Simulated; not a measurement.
# Isomers

Structures of C2H4AlN, closed shell, relaxed at PBE0-D4/def2-TZVP (vibrations not checked; lower isomers may exist, and structures with a doubtful reference or unclear bonds are left out). Basis: def2-TZVPP; cores frozen in the correlated methods. B3LYP uses VWN-RPA correlation.

Rank them by CCSD(T) energy, lowest first, and give each one's height above the lowest. Links in brackets join atoms within 1.22 times the sum of their covalent radii (1.1 for two metals). (To be estimated.)
A.
C₂H₄AlN ([CH2][C]1[NH][AlH]1)
```
8
angstrom
C -0.3694 1.4179 -0.4702
C -0.2041 0.1510 -0.1073
N 0.9125 -0.5433 0.4490
Al -0.4001 -1.6811 0.2656
H -1.3121 1.7558 -0.8799
H 0.4274 2.1522 -0.3697
H 1.7889 -0.0800 0.6426
H -0.8432 -3.1726 0.4700
```
B.
C₂H₄AlN ([AlH2][C]1[CH2][N]1)
```
8
angstrom
Al -0.6650 1.6407 -0.1366
C 0.1507 -0.0956 0.2275
N 0.8279 -0.6455 1.1399
C 0.5127 -1.4928 -0.0529
H -1.3992 1.8432 -1.5201
H -0.5527 2.7616 0.9695
H 1.3388 -1.7242 -0.7188
H -0.2133 -2.2875 0.0914
```
C.
C₂H₄AlN ([CH2][C][N][AlH2])
```
8
angstrom
C -0.0883 2.1017 0.2995
C -0.0335 0.8019 0.1148
N 0.0163 -0.3814 -0.0533
Al 0.0896 -2.1300 -0.3035
H 0.0250 2.7729 -0.5398
H -0.2473 2.5015 1.2908
H 0.3235 -2.6276 -1.7801
H -0.0853 -3.0389 0.9716
```
D.
C₂H₄AlN ([NH][C][CH][AlH2])
```
8
angstrom
N -0.0885 2.2333 -0.2948
C 0.3168 1.1325 0.0143
C 0.6438 -0.0630 0.4401
Al -0.5495 -1.5279 0.1199
H 0.1295 2.6054 -1.2122
H 1.5914 -0.1633 0.9615
H -1.8873 -1.2495 -0.6812
H -0.1561 -2.9675 0.6524
```

By the calculation: C (0.00 kcal/mol), D (16.29 kcal/mol), A (24.29 kcal/mol), B (41.32 kcal/mol). Heights count from the lowest.

Do PBE-D4, r2SCAN-D4, PBE0-D4, B3LYP-D4, wB97M-V, HF, MP2 give the same order? (A judgement: the text doesn't fix the answer.)

The calculation gives: All do.

The T1 diagnostic stays at or below 0.016. The restricted Hartree–Fock reference is unstable towards an unrestricted one at one or more of these structures.

For scale, one of the runs: CCSD(T)/def2-TZVPP, 191 basis functions, launched by `dft run in.yaml --threads 2 --pin off --events-out ev --progress --plain --max-ram 4352MiB`. Time: 46 s of wall clock on 2 CPU threads of an Arm Neoverse V1; the host was shared. Peak host memory: 2 GiB.
